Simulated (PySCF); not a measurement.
# Ions at one geometry of Lu(Cp)(NC)2

PySCF 2.14.0, RKS PBE0, Lu def2-SVP with ECP28, C def2-SVP, H def2-SVP, N def2-SVP; non-relativistic Hamiltonian with scalar-relativistic core potentials where named; density fitting; no spin-orbit coupling; singlets restricted, open shells unrestricted. The geometry is relaxed for charge 0, singlet, vacuum:

```xyz
15

Lu    0.0000    0.0074   -0.2948
C     0.0000    1.2053    1.9318
C    -1.1497    0.3721    1.9430
C    -0.7110   -0.9733    1.9327
C     0.7110   -0.9733    1.9327
C     1.1497    0.3721    1.9430
H     0.0000    2.2966    1.9618
H    -2.1876    0.7061    1.9465
H    -1.3552   -1.8540    1.9480
H     1.3552   -1.8540    1.9480
H     2.1876    0.7061    1.9465
N     1.8255   -0.0014   -1.4200
C     2.8370   -0.0041   -2.0361
N    -1.8255   -0.0014   -1.4200
C    -2.8370   -0.0041   -2.0361
```

Energies count from the relaxed state; an electron taken off or put on is at rest in vacuum. Charges and spins are Mulliken's.

```tsv
state	energy (eV)	spin squared	charge on Lu1 (e)	spin on Lu1 (e)	dipole about the centre of mass (D)
charge 0, singlet, vacuum	0.00	0.00	1.03	0.00	5.43
charge -1, doublet, vacuum	-1.05	0.75	0.41	1.00	5.61
```

What does the state charge +1, doublet, vacuum give?

energy (eV) 9.57, spin squared 0.76, charge on Lu1 (e) 1.14, spin on Lu1 (e) 0.00, dipole about the centre of mass (D) 5.64.

With an electron taken off (doublet) the charges change, summed by element, by Lu +0.11 e, C +0.59 e, H +0.28 e, N +0.02 e. The vertical ionisation energy is 9.57 eV, against −ε(HOMO) = 7.97 eV of the relaxed state. The level lies 1.6 eV too high, as is usual for semilocal functionals and global hybrids, which keep a self-interaction error.

With an electron put on (doublet) the charges change, summed by element, by Lu -0.62 e, C -0.24 e, H -0.24 e, N +0.10 e. The vertical electron affinity is 1.05 eV, against −ε(LUMO) = 2.49 eV of the relaxed state. The basis has no diffuse functions, which an added electron needs. The added electron's level lies above zero.

Open shells may have lower solutions than those found.

No frequency check is given that shows the relaxed geometry to be a minimum.

Run times: 4 timed runs behind this (inputs of 15 atoms) needed 23 s to 6.4 min of wall time each, on 4 threads of Arm Neoverse V1. The hosts were shared with other jobs.
